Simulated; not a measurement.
CCl$_{4}$, charge +1, doublet, regular tetrahedral geometry from GFN2-xTB, without the Jahn–Teller distortion expected of the cation (a state made from the parent by changing its charge; the spin is typed, not shown lowest).

The program was given this input:
Input:
```yaml
crystal:
  periodic: [false, false, false]
  atoms:
    - {symbol: Cl, position_ang: [1.36638904, -1.14730596, -0.08255112]}
    - {symbol: C, position_ang: [-0.00000000, 0.00000000, -0.00000000]}
    - {symbol: Cl, position_ang: [0.62363357, 1.67300521, -0.04774290]}
    - {symbol: Cl, position_ang: [-1.08853507, -0.26951840, -1.39017836]}
    - {symbol: Cl, position_ang: [-0.90148753, -0.25618086, 1.52047238]}
basis:
  gaussian:
    orbitals: STO-3G
hamiltonian:
  xc: blyp
  dispersion: d4
total_charge: 1
magnetization: {spin_polarized: true, initial_magnetization: 1}
```

### Question
Estimate the <S^2> that BLYP-D4/STO-3G returns for this input.

### Answer
0.750

### Question
Estimate the number of basis functions that BLYP-D4/STO-3G returns for this input.

### Answer
41

### Question
What is the computed total energy (BLYP-D4/STO-3G)?

### Answer
-1857.7874 Eh

### Question
Roughly what does it cost on one core?

### Answer
very roughly 21 core-seconds.
